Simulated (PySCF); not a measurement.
C2H7In (SMILES C[CH2][InH2]), singlet, geometry from GFN2-xTB (such geometries of metal compounds can be far from the true shape) (all electrons, no relativity), with bond 2-1 at 1.8 times its length. Base run: CASSCF(2,2)/STO-3G run with PySCF.

PySCF was given this input:
```python
from pyscf import gto, scf, mcscf
import numpy

mol = gto.M(
    atom='''
In   -0.35304237    0.45662731    0.28367098
H    -1.30153541    1.57482741    3.08381538
H    -1.06660740    1.32305803   -1.05595555
C     1.06429526   -1.24915616   -0.06253284
C     1.11714607   -1.55235229   -1.55405217
H     0.72116340   -2.11633282    0.50712820
H     2.05141268   -0.97192864    0.31608848
H     1.41637789   -0.66483523   -2.11712307
H     0.13652231   -1.86499381   -1.91957210
H     1.83154202   -2.34850491   -1.77024097
''',
    basis='sto-3g',
    verbose=4,
)

mf = scf.RHF(mol)
mf.kernel()
mc = mcscf.CASSCF(mf, 2, 2)
mc.fix_spin_(ss=0.0)
mc.kernel()
occ = numpy.linalg.eigvalsh(mc.fcisolver.make_rdm1(mc.ci, mc.ncas, mc.nelecas))[::-1]
ss = mc.fcisolver.spin_square(mc.ci, mc.ncas, mc.nelecas)[0]
print('natural occupations', occ.round(4), ' <S^2>', round(ss, 4))
```

Variants of this job, named by their change:

```
change                                  ΔE vs base (mEh)                      natural occupations  <S^2> of the state
--------------------------------------  ----------------  ---------------------------------------  ------------------
base                                               0.000                                1.49 0.51                0.00
orbitals = fixed (CASCI)                               …                                        …                0.00
fix_spin_ = off                                    0.000                                1.49 0.51                0.00
active space = 4 electrons, 5 orbitals           -15.129                 1.97 1.49 0.51 0.03 0.00                0.00
active space = 4 electrons, 4 orbitals           -16.045                      1.97 1.49 0.51 0.03                0.00
correction = SC-NEVPT2                                 …                                1.49 0.51                0.00
active space = 6 electrons, 8 orbitals           -35.050  1.97 1.96 1.48 0.52 0.03 0.02 0.01 0.00                0.00
state_average = 2 states                               …                                        -                   -
conv_tol = 1e-5                                    0.000                                1.49 0.51                0.00
active space = 2 electrons, 4 orbitals            -0.013                      1.49 0.51 0.00 0.00                0.00
start = MP2 natural orbitals                       0.000                                1.49 0.51                0.00
```

Task: Fill in the missing entries.

Result: 
- orbitals = fixed (CASCI), ΔE vs base (mEh): 6.721
- orbitals = fixed (CASCI), natural occupations: 1.51 0.49
- correction = SC-NEVPT2, ΔE vs base (mEh): -129.0
- state_average = 2 states, ΔE vs base (mEh): 2.666

Active orbitals are taken around the Fermi level unless the row says otherwise; CASSCF can end in different local minima, and two programs can end on different orbitals. State-averaged rows give the lowest state.
